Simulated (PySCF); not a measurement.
Pu(61+) (plutonium, charge +61) across methods

[Ar] 3d10 4s2 4p3, high-spin 4S determinant. All numbers are calculated (PySCF 2.14, no relativity, point nucleus, in an even-tempered Gaussian basis (17 s from 9.8 bohr⁻², ratio 2.5; 11 p from 13 bohr⁻², ratio 2.5; 7 d from 23 bohr⁻², ratio 2.5; 4 f from 60 bohr⁻², ratio 2.7; 4 g from 89 bohr⁻², ratio 2.7)). The B2PLYP total includes its PT2 part (frozen core); its orbital energies are those of the SCF part.

```json
{"method": "LDA", "E (hartree)": "-23899.94", "mean ε 4s α (eV)": "-4062.4", "mean ε 4s β (eV)": "-4045.3", "mean ε 4p α (eV)": "-3951.1", "Σ⟨r²⟩ (bohr²)": "1.030", "⟨S²⟩": "3.750"}
{"method": "PBE", "E (hartree)": "-23911.03", "mean ε 4s α (eV)": "-4063.7", "mean ε 4s β (eV)": "-4044.7", "mean ε 4p α (eV)": "-3951.4", "Σ⟨r²⟩ (bohr²)": "1.030", "⟨S²⟩": "3.750"}
{"method": "B2PLYP", "E (hartree)": "-23912.18", "mean ε 4s α (eV)": "-4093.1", "mean ε 4s β (eV)": "-4057.3", "mean ε 4p α (eV)": "-3970.6", "Σ⟨r²⟩ (bohr²)": "1.030", "⟨S²⟩": "3.750"}
{"method": "TPSSh", "E (hartree)": "-23911.34", "mean ε 4s α (eV)": "-4071.3", "mean ε 4s β (eV)": "-4046.0", "mean ε 4p α (eV)": "-3955.7", "Σ⟨r²⟩ (bohr²)": "1.030", "⟨S²⟩": "3.750"}
{"method": "UHF", "E (hartree)": "-23910.46767", "mean ε 4s α (eV)": "-4118.5", "mean ε 4s β (eV)": "-4067.6", "mean ε 4p α (eV)": "-3986.8", "Σ⟨r²⟩ (bohr²)": "1.030", "⟨S²⟩": "3.750"}
{"method": "PBE0", "E (hartree)": "-23911.36", "mean ε 4s α (eV)": "-4077.8", "mean ε 4s β (eV)": "-4051.0", "mean ε 4p α (eV)": "-3960.7", "Σ⟨r²⟩ (bohr²)": "1.030", "⟨S²⟩": "3.750"}
{"method": "r2SCAN", "E (hartree)": "-23911.81", "mean ε 4s α (eV)": "-4070.0", "mean ε 4s β (eV)": "-4042.8", "mean ε 4p α (eV)": "-3954.2", "Σ⟨r²⟩ (bohr²)": "1.030", "⟨S²⟩": "3.750"}
```

A non-relativistic calculation at this Z misses sizeable relativistic shifts. Spin-orbit coupling, which splits the p, d and f shells strongly at this Z, is absent. Spin-orbit coupling is strong in this species (close to jj coupling), so the high-spin LS determinant is a model state, not a physical level.
